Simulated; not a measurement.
Reactions of `[CH3][GeH]([NH2])[F]`.

Gas-phase electronic energies from the program, PBE0-D4/def2-TZVP geometries. CBS: MP2 limit from def2 TZ/QZ plus the TZ coupled-cluster correction, frozen cores. This one scheme is used for every species. Functionals use def2-TZVPP. B3LYP here is the variant with VWN-RPA as its local correlation; programs differ in this. For Ge, Mg, Se outer-core shells are correlated without core-valence functions, which leaves a few kJ/mol of doubt a bond. Scalar relativity is left out up to krypton. One conformer a species, not always the lowest.

| reaction | B3LYP-D4 (kJ/mol) | CCSD/CBS(def2) (kJ/mol) | PBE-D4 (kJ/mol) | ωB97X-V (kJ/mol) | CCSD(T)/CBS(def2) (kJ/mol) |
| --- | --- | --- | --- | --- | --- |
| `[CH3][GeH]([NH2])[F]` + `CS[SiH3]` → `C[S][GeH]([NH2])[F]` + `C[SiH3]` | 3 | 9 | 3 | 5 | 8 |
| `[CH3][GeH]([NH2])[F]` + `N=C=O` → `[CH3][GeH]([F])[N]=C=O` + NH₃ | -35 | -37 | -30 | -35 | -36 |
| `[CH3][GeH]([NH2])[F]` + `[CH3][Ge]([F])([F])[Cl]` → `[CH3][GeH]([F])[F]` + `[CH3][Ge]([NH2])([F])[Cl]` | -6 | -5 | -5 | -5 | -5 |
| `[CH3][GeH]([NH2])[F]` + H₂O → `[CH3][GeH]([OH])[F]` + NH₃ | -26 | -22 | -24 | -26 | -21 |
| `[CH3][GeH]([NH2])[F]` + `B[Si](C)(F)Cl` → `[BH2][GeH]([CH3])[NH2]` + `C[Si](F)(F)Cl` | -68 | -78 | -62 | -66 | -77 |
| `[CH3][GeH]([NH2])[F]` + `O[SiH2][Si](O)(F)F` → `[CH3][Ge]([NH2])([OH])[F]` + `O[Si](F)(F)[SiH3]` | 31 | 29 | 28 | 27 | 28 |
| `[CH3][GeH]([NH2])[F]` + `[OH][Mg][SH]` → `[CH3][GeH]([OH])[F]` + `[NH2][Mg][SH]` | 37 | 41 | 34 | 38 | 40 |
| `[CH3][GeH]([NH2])[F]` + `F[SiH2]C[SiH3]` → `[NH2][GeH2][F]` + `CC([SiH3])[SiH2]F` | 56 | 60 | 54 | 55 | 59 |
| `[CH3][GeH]([NH2])[F]` + `ClB[SeH]` → `[CH3][GeH]([F])[SeH]` + `NBCl` | -110 | -101 | -106 | -104 | -99 |
| `[CH3][GeH]([NH2])[F]` + `C[SiH](F)Cl` → `[CH3][GeH]([NH2])[Cl]` + `C[SiH](F)F` | -58 | -60 | -53 | -54 | -59 |

Largest T1 diagnostic: 0.018, for `N=C=O`.

Wall times of runs on species here (3 to 14 atoms): PBE-D4/def2-TZVPP single point (29 runs), 0.25 to 5 s each on 2 to 4 threads; PBE0-D4/def2-TZVP vibrational analysis (23 runs), 0.8 s to 5 min each on 2 to 4 threads, plus one NVIDIA H100 GPU for one of the runs. They ran on various AMD EPYC, Arm Neoverse and Intel Xeon processors (where recorded). Some hosts and some GPUs were shared, so the times are rough. The program was a development build.
